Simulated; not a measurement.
`C[NH][GaH2]` + `C[SiH2]NCF` → `C[NH][GaH][CH2]F` + `C[SiH2]N`  (redistribution)

Program: an electronic-structure code. Geometries: PBE0-D4/def2-TZVP. ΔE: electronic, gas phase. CCSD(T)/CBS adds triple-zeta CCSD(T) − MP2 to the extrapolated MP2 energy (def2 sets, frozen cores). Functionals use def2-TZVPP. B3LYP here is the variant with VWN-RPA as its local correlation; programs differ in this. For Ga outer-core shells are correlated without core-valence functions, which leaves a few kJ/mol of doubt a bond. Scalar relativity is left out up to krypton. Each species was taken in one conformer, which may not be the lowest.

```
             level  ΔE (kJ/mol)  difference from CCSD(T)/CBS
            PBE-D4          1.6                          6.8
         r2SCAN-D4          2.5                          7.7
           PBE0-D4          2.5                          7.7
          B3LYP-D4          1.1                          6.3
           ωB97X-V          3.8                          9.0
           ωB97M-V          1.3                          6.5
            B2PLYP         -0.6                          4.6
               PBE          0.3                          5.5
            r2SCAN          2.2                          7.4
              PBE0          1.6                          6.8
             B3LYP         -0.9                          4.3
     HF/def2-TZVPP          7.6                         12.8
    MP2/def2-TZVPP         -1.4                          3.8
SCS-MP2/def2-TZVPP          0.1                          5.3
   CCSD/def2-TZVPP         -0.2                          5.0
CCSD(T)/def2-TZVPP          0.1                          5.3
     HF/def2-QZVPP          7.8                         13.0
    MP2/def2-QZVPP         -4.3                          0.9
SCS-MP2/def2-QZVPP         -2.7                          2.5
      HF/CBS(def2)          7.8                         13.0
     MP2/CBS(def2)         -6.7                         -1.5
    CCSD/CBS(def2)         -5.5                         -0.3
       CCSD(T)/CBS         -5.2                            0
```

Largest T1 diagnostic among the species: 0.015.

In def2-TZVPP, CCSD(T) changes the Hartree–Fock value by −7.5 kJ/mol (the triples alone add +0.3 kJ/mol) and MP2 changes it by −8.9 kJ/mol.

CCSD(T)/CBS has its own doubt, a few kJ/mol and more with outer-core shells, so smaller differences from it don't rank the levels.

Wall times of runs on species here (9 to 13 atoms): PBE-D4/def2-TZVPP single point (4 runs), 1.6 to 3.1 s each; B3LYP-D4/def2-TZVPP single point (4 runs), 2.4 to 6 s each; wB97X-V/def2-TZVPP single point (4 runs), 5.5 to 9.5 s each; wB97M-V/def2-TZVPP single point (4 runs), 7.5 to 14 s each; MP2/def2-QZVPP single point (3 runs), 18 to 41 s each; CCSD(T)/def2-TZVPP single point (4 runs), 46 s to 5.1 min each. They ran on 2 to 4 threads of Arm Neoverse V1 or Arm Neoverse V2 (where recorded). Some hosts were shared, and the program was a development build.
